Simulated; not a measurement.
In V, 45 electrons, occupied as [Kr] 4d9.

All-electron calculation, non-relativistic Kohn-Sham, PBE, spin-polarised, spherical densities, point nucleus; open shells are filled with parallel spins first (spin-orbit coupling, left out, can overturn this in heavy ions); relativity is left out, which matters for an element this heavy. Program: a radial shooting solver on a logarithmic mesh with Libxc functionals.

Energy parts (hartree):
total: -5738.12870
kinetic: 5735.91447
electron-nucleus: -13572.12493
Hartree: 2252.32620
exchange-correlation: -154.24444

Orbitals (lengths in bohr, moments of r in powers of bohr):
1s up: occ. 1; eigenvalue (hartree) -986.5846; <r^2> 0.001290; <1/r> 48.48
1s down: occ. 1; eigenvalue (hartree) -986.5845; <r^2> 0.001290; <1/r> 48.48
2s up: occ. 1; eigenvalue (hartree) -146.0146; <r^2> 0.02119; <1/r> 11.06
2s down: occ. 1; eigenvalue (hartree) -146.0049; <r^2> 0.02119; <1/r> 11.06
2p up: occ. 3; eigenvalue (hartree) -136.4798; <r^2> 0.01598; <1/r> 11.07
2p down: occ. 3; eigenvalue (hartree) -136.4726; <r^2> 0.01598; <1/r> 11.07
3s up: occ. 1; eigenvalue (hartree) -29.05410; <r^2> 0.1493; <1/r> 3.972
3s down: occ. 1; eigenvalue (hartree) -29.04964; <r^2> 0.1493; <1/r> 3.972
3p up: occ. 3; eigenvalue (hartree) -25.15261; <r^2> 0.1443; <1/r> 3.892
3p down: occ. 3; eigenvalue (hartree) -25.14741; <r^2> 0.1443; <1/r> 3.892
3d up: occ. 5; eigenvalue (hartree) -17.92715; <r^2> 0.1248; <1/r> 3.748
3d down: occ. 5; eigenvalue (hartree) -17.91893; <r^2> 0.1247; <1/r> 3.748
4s up: occ. 1; eigenvalue (hartree) -5.83639; <r^2> 0.8614; <1/r> 1.571
4s down: occ. 1; eigenvalue (hartree) -5.80322; <r^2> 0.8614; <1/r> 1.572
4p up: occ. 3; eigenvalue (hartree) -4.55365; <r^2> 0.9748; <1/r> 1.464
4p down: occ. 3; eigenvalue (hartree) -4.52050; <r^2> 0.9754; <1/r> 1.464
4d up: occ. 5; eigenvalue (hartree) -2.43428; <r^2> 1.419; <1/r> 1.201
4d down: occ. 4; eigenvalue (hartree) -2.40278; <r^2> 1.427; <1/r> 1.200
5s up: occ. 0; eigenvalue (hartree) -1.61103; <r^2> 5.111; <1/r> 0.6049
5s down: occ. 0; eigenvalue (hartree) -1.59799; <r^2> 5.152; <1/r> 0.6018
5p up: occ. 0; eigenvalue (hartree) -1.29786; <r^2> 6.428; <1/r> 0.5364
5p down: occ. 0; eigenvalue (hartree) -1.28737; <r^2> 6.485; <1/r> 0.5335

The highest occupied level is 4d down at -65.383 eV. Virial ratio -V/T = 2.00039. Spin moment in Bohr magnetons: 1.

Time and hardware: the run behind this needed 0.23 s of wall time on one thread (processor not recorded).
